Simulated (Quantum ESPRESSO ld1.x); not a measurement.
ld1.x (Quantum ESPRESSO 7.5) input

```
 &input
    atom='Th',
    iswitch=1,
    rel=1,
    lsd=1,
    dft='PZ',
    config='[Hg] 6p2',
    verbosity='high',
    prefix='ld1',
    max_out_wfc=37,
    file_charge='ld1.rho',
 /
```

Command: `OMP_NUM_THREADS=1 ld1.x < ld1.in > ld1.out`

Standard output:

```
     Program LD1 v.7.5 starts

     --------------------------- All-electron run ----------------------------

     scalar relativistic calculation

     atomic number is 90.00
     dft =PZ   lsd =1 sic =0 latt =0  beta=0.20 tr2=1.0E-14
     Exchange-correlation= PZ
                           (   1   1   0   0   0   0   0)
     mesh =2139 r(mesh) =  99.90206 a.u. xmin = -8.00 dx = 0.00800
     1 Ry =  13.60569312 eV, c = 137.03599908

     n l     nl                  e(Ry)          e(Ha)          e(eV)
     1 0     1S 1( 1.00)   -8090.631414414   -4045.315707207-110078.6481958
     2 0     2S 1( 1.00)   -1506.133712829    -753.066856414 -20491.9930989
     2 1     2P 1( 3.00)   -1261.434493248    -630.717246624 -17162.6906099
     3 0     3S 1( 1.00)    -382.739425090    -191.369712545  -5207.4351638
     3 1     3P 1( 3.00)    -314.461176286    -157.230588143  -4278.4622636
     4 0     4S 1( 1.00)    -101.413342992     -50.706671496  -1379.7988233
     4 1     4P 1( 3.00)     -79.091634986     -39.545817493  -1076.0965142
     3 2     3D 1( 5.00)    -253.295456433    -126.647728217  -3446.2602497
     5 0     5S 1( 1.00)     -27.746179237     -13.873089619   -377.5060000
     5 1     5P 1( 3.00)     -20.892086521     -10.446043260   -284.2513179
     4 2     4D 1( 5.00)     -55.991365610     -27.995682805   -761.8013380
     6 0     6S 1( 1.00)      -9.821419270      -4.910709635   -133.6272166
     5 2     5D 1( 5.00)     -13.510972507      -6.755486254   -183.8261457
     4 3     4F 1( 7.00)     -31.243336646     -15.621668323   -425.0872505
     6 1     6P 1( 2.00)      -7.856813097      -3.928406548   -106.8973879
     1 0     1S 2( 1.00)   -8090.623103411   -4045.311551706-110078.5351188
     2 0     2S 2( 1.00)   -1506.129177131    -753.064588565 -20491.9313876
     2 1     2P 2( 3.00)   -1261.428194891    -630.714097446 -17162.6049164
     3 0     3S 2( 1.00)    -382.734148639    -191.367074319  -5207.3633741
     3 1     3P 2( 3.00)    -314.455452042    -157.227726021  -4278.3843813
     4 0     4S 2( 1.00)    -101.405356976     -50.702678488  -1379.6901680
     4 1     4P 2( 3.00)     -79.083070526     -39.541535263  -1075.9799888
     3 2     3D 2( 5.00)    -253.290078375    -126.645039187  -3446.1870775
     5 0     5S 2( 1.00)     -27.726202830     -13.863101415   -377.2342072
     5 1     5P 2( 3.00)     -20.869215553     -10.434607777   -283.9401425
     4 2     4D 2( 5.00)     -55.982140737     -27.991070368   -761.6758272
     6 0     6S 2( 1.00)      -9.693699457      -4.846849729   -131.8895000
     5 2     5D 2( 5.00)     -13.474139192      -6.737069596   -183.3250029
     4 3     4F 2( 7.00)     -31.233807564     -15.616903782   -424.9576008
     6 1     6P 2( 0.00)      -7.711890323      -3.855945162   -104.9256131

     final scf error:  2.0E-15 reached in  27 iterations

     Etot =  -52840.209444 Ry,  -26420.104722 Ha, -718927.674252 eV
     Total magnetization:    2.00 Bohr mag.

     Ekin =   61653.086409 Ry,   30826.543205 Ha,  838832.973767 eV
     Encl = -132773.624909 Ry,  -66386.812454 Ha,-1806477.195336 eV
     Eh   =   19154.301993 Ry,    9577.150997 Ha,  260607.554905 eV
     Exc  =    -873.972938 Ry,    -436.986469 Ha,  -11891.007588 eV

     normalization and overlap integrals

     s(1S/1S) =  1.000000  <r> =   0.0141  <r2> =    0.0003  r(max) =   0.0085
     s(1S/2S) = -0.051272
     s(1S/3S) = -0.022436
     s(1S/4S) = -0.011363
     s(1S/5S) = -0.005656
     s(1S/6S) = -0.002742
     s(2S/2S) =  1.000000  <r> =   0.0592  <r2> =    0.0042  r(max) =   0.0500
     s(2S/3S) = -0.014722
     s(2S/4S) = -0.007090
     s(2S/5S) = -0.003487
     s(2S/6S) = -0.001686
     s(2P/2P) =  1.000000  <r> =   0.0549  <r2> =    0.0037  r(max) =   0.0426
     s(2P/3P) = -0.011162
     s(2P/4P) = -0.005120
     s(2P/5P) = -0.002408
     s(2P/6P) = -0.001147
     s(3S/3S) =  1.000000  <r> =   0.1528  <r2> =    0.0267  r(max) =   0.1414
     s(3S/4S) = -0.005254
     s(3S/5S) = -0.002484
     s(3S/6S) = -0.001191
     s(3P/3P) =  1.000000  <r> =   0.1566  <r2> =    0.0284  r(max) =   0.1437
     s(3P/4P) = -0.004329
     s(3P/5P) = -0.001958
     s(3P/6P) = -0.000925
     s(4S/4S) =  1.000000  <r> =   0.3318  <r2> =    0.1242  r(max) =   0.3148
     s(4S/5S) = -0.001808
     s(4S/6S) = -0.000844
     s(4P/4P) =  1.000000  <r> =   0.3567  <r2> =    0.1444  r(max) =   0.3356
     s(4P/5P) = -0.001455
     s(4P/6P) = -0.000671
     s(3D/3D) =  1.000000  <r> =   0.1422  <r2> =    0.0236  r(max) =   0.1167
     s(3D/4D) = -0.003183
     s(3D/5D) = -0.001274
     s(5S/5S) =  1.000000  <r> =   0.6952  <r2> =    0.5401  r(max) =   0.6572
     s(5S/6S) = -0.000551
     s(5P/5P) =  1.000000  <r> =   0.7816  <r2> =    0.6852  r(max) =   0.7292
     s(5P/6P) = -0.000428
     s(4D/4D) =  1.000000  <r> =   0.3707  <r2> =    0.1582  r(max) =   0.3383
     s(4D/5D) = -0.001054
     s(6S/6S) =  1.000000  <r> =   1.4420  <r2> =    2.3037  r(max) =   1.3719
     s(5D/5D) =  1.000000  <r> =   0.9174  <r2> =    0.9529  r(max) =   0.8288
     s(4F/4F) =  1.000000  <r> =   0.3699  <r2> =    0.1607  r(max) =   0.2953
     s(6P/6P) =  1.000000  <r> =   1.6558  <r2> =    3.0389  r(max) =   1.5718
     s(1S/1S) =  1.000000  <r> =   0.0141  <r2> =    0.0003  r(max) =   0.0085
     s(1S/2S) = -0.051272
     s(1S/3S) = -0.022436
     s(1S/4S) = -0.011363
     s(1S/5S) = -0.005656
     s(1S/6S) = -0.002765
     s(2S/2S) =  1.000000  <r> =   0.0592  <r2> =    0.0042  r(max) =   0.0500
     s(2S/3S) = -0.014722
     s(2S/4S) = -0.007090
     s(2S/5S) = -0.003488
     s(2S/6S) = -0.001701
     s(2P/2P) =  1.000000  <r> =   0.0549  <r2> =    0.0037  r(max) =   0.0426
     s(2P/3P) = -0.011162
     s(2P/4P) = -0.005120
     s(2P/5P) = -0.002410
     s(2P/6P) = -0.001151
     s(3S/3S) =  1.000000  <r> =   0.1528  <r2> =    0.0267  r(max) =   0.1414
     s(3S/4S) = -0.005254
     s(3S/5S) = -0.002484
     s(3S/6S) = -0.001201
     s(3P/3P) =  1.000000  <r> =   0.1566  <r2> =    0.0284  r(max) =   0.1437
     s(3P/4P) = -0.004329
     s(3P/5P) = -0.001959
     s(3P/6P) = -0.000928
     s(4S/4S) =  1.000000  <r> =   0.3318  <r2> =    0.1242  r(max) =   0.3148
     s(4S/5S) = -0.001808
     s(4S/6S) = -0.000851
     s(4P/4P) =  1.000000  <r> =   0.3566  <r2> =    0.1444  r(max) =   0.3356
     s(4P/5P) = -0.001456
     s(4P/6P) = -0.000673
     s(3D/3D) =  1.000000  <r> =   0.1422  <r2> =    0.0236  r(max) =   0.1167
     s(3D/4D) = -0.003184
     s(3D/5D) = -0.001278
     s(5S/5S) =  1.000000  <r> =   0.6951  <r2> =    0.5398  r(max) =   0.6572
     s(5S/6S) = -0.000556
     s(5P/5P) =  1.000000  <r> =   0.7810  <r2> =    0.6838  r(max) =   0.7292
     s(5P/6P) = -0.000430
     s(4D/4D) =  1.000000  <r> =   0.3707  <r2> =    0.1582  r(max) =   0.3383
     s(4D/5D) = -0.001057
     s(6S/6S) =  1.000000  <r> =   1.4366  <r2> =    2.2883  r(max) =   1.3610
     s(5D/5D) =  1.000000  <r> =   0.9146  <r2> =    0.9464  r(max) =   0.8288
     s(4F/4F) =  1.000000  <r> =   0.3699  <r2> =    0.1606  r(max) =   0.2953
     s(6P/6P) =  1.000000  <r> =   1.6550  <r2> =    3.0394  r(max) =   1.5718

     ------------------------ End of All-electron run ------------------------
```

Run on one thread of a shared host, so times are rough (Intel(R) Xeon(R) Processor @ 2.60GHz): 0.91 s of CPU time, 1.4 s wall, 27 iterations on 2139 mesh points.
